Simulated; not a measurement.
All-electron atom: the astatine ion At10+ in [Xe] 4f14 5d7. All-electron calculation, Dirac Kohn-Sham, PBE, spin-unpolarised, spherical densities, finite nucleus; open shells fill j = l - 1/2 first; Fermi nuclear charge, rms radius 5.5391 fm. Program: a radial shooting solver on a logarithmic mesh with Libxc functionals.

Unscreened Slater integrals over Kohn-Sham orbitals (hartree). Large and small components are both included.

integral,value
"F0(5d5/2,5d5/2)",0.86751
"F2(5d5/2,5d5/2)",0.46475
"F4(5d5/2,5d5/2)",0.31719
"F0(5d5/2,5d3/2)",0.87770
"F2(5d5/2,5d3/2)",0.46962
"G2(5d5/2,5d3/2)",0.46868
"G4(5d5/2,5d3/2)",0.31989
"F0(5d5/2,5p3/2)",0.92762
"F2(5d5/2,5p3/2)",0.48936
"G1(5d5/2,5p3/2)",0.61127
"G3(5d5/2,5p3/2)",0.38634
"F0(5d5/2,5p1/2)",0.95755
"G3(5d5/2,5p1/2)",0.35994
"F0(5d3/2,5d3/2)",0.88841
"F2(5d3/2,5d3/2)",0.47543
"F0(5d3/2,5p3/2)",0.94089
"F2(5d3/2,5p3/2)",0.49956
"G1(5d3/2,5p3/2)",0.62999
"G3(5d3/2,5p3/2)",0.39831
"F0(5d3/2,5p1/2)",0.97275
"G1(5d3/2,5p1/2)",0.59850
"F0(5p3/2,5p3/2)",1.0066
"F2(5p3/2,5p3/2)",0.54607
"F0(5p3/2,5p1/2)",1.0482
"G2(5p3/2,5p1/2)",0.54766
"F0(5p1/2,5p1/2)",1.0984

Time and hardware: the run behind this took 0.15 s of wall time on one thread (processor not recorded).
